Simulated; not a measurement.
Cs XVI, 40 electrons, occupied as [Ar] 3d10 4s2 4p5.75 4d4.25 (fractional occupations, a model configuration). Method: scalar-relativistic Kohn-Sham, PBE, spin-polarised, spherical densities, point nucleus; open shells are filled with parallel spins first (spin-orbit coupling, left out, can overturn this in heavy ions); computed with a radial shooting solver on a logarithmic mesh with Libxc functionals.

Local quantities along the radius. ELF = 1/(1 + alpha^2) is the electron localisation function; alpha = (tau - tau_W)/tau_unif compares the Pauli kinetic energy density with that of the uniform gas (summed over spins); 4 pi r^2 rho is in e/bohr. tau is taken from the large components.

r (bohr)	ELF	alpha	4 pi r^2 rho
0.0009127	0.999	0.02375	1.926
0.001188	0.999	0.02372	3.029
0.001547	0.999	0.02421	4.722
0.002015	0.999	0.02533	7.271
0.002645	0.999	0.02742	11.16
0.003444	0.999	0.03074	16.57
0.004485	0.999	0.03606	23.96
0.005839	0.998	0.04471	33.47
0.007604	0.996	0.05939	44.72
0.009901	0.993	0.08591	56.45
0.01289	0.981	0.1378	66.34
0.01692	0.940	0.2531	71.61
0.02204	0.797	0.5048	70.36
0.02869	0.503	0.9933	65.16
0.03736	0.324	1.443	63.03
0.04865	0.414	1.189	70.92
0.06335	0.656	0.7244	86.06
0.08249	0.753	0.5728	93.24
0.1083	0.592	0.8299	81.38
0.141	0.329	1.428	66.79
0.1836	0.464	1.075	70.97
0.239	0.737	0.5968	78.39
0.3113	0.710	0.6391	59.24
0.4053	0.273	1.631	30.95
0.5278	0.369	1.307	24.19
0.6927	0.795	0.5071	23.52
0.902	0.740	0.5927	12.34
1.175	0.329	1.428	2.898
1.529	0.024	6.349	0.2724
1.991	0.000	57.06	0.008340

On this mesh the ELF has minima near r = 0.037, 0.14, 0.46 bohr, which separate the shells, and maxima near 0.082 (0.75), 0.27 (0.77), 0.79 (0.81).

Cost: the run behind this took 0.28 s of wall time on one thread of Arm Neoverse N1. The host was shared, so the time is rough.
